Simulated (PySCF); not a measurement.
Al(F)3(MeCN) (C₂H₃AlF₃N), SMILES CC#N.[F][Al]([F])[F] (of its parts, which are bonded in the computed structure), neutral, multiplicity 1.

Geometry optimised at PBE0-D3(BJ)/def2-SVP. The structure was generated by enumeration; whether it is a known compound was not checked.

Method: PBE/def2-TZVP (PySCF).

Isolated molecule, no solvent.

```json
{
  "total_energy": "-674.59560 hartree",
  "point_group": "C3",
  "highest_occupied_level": "-7.93 eV",
  "lowest_empty_level": "-2.46 eV",
  "orbital_gap": "5.48 eV",
  "dipole_moment": "9.64 D",
  "quadrupole, principal values (traceless, Buckingham form, about the centre of nuclear charge)": "-12.75, -12.75, 25.50 D·Å",
  "mean_static_polarisability": "50.3 bohr³ (7.46 Å³)",
  "polarisability_principal_values": "40.6, 40.6, 69.9 bohr³"
}
```
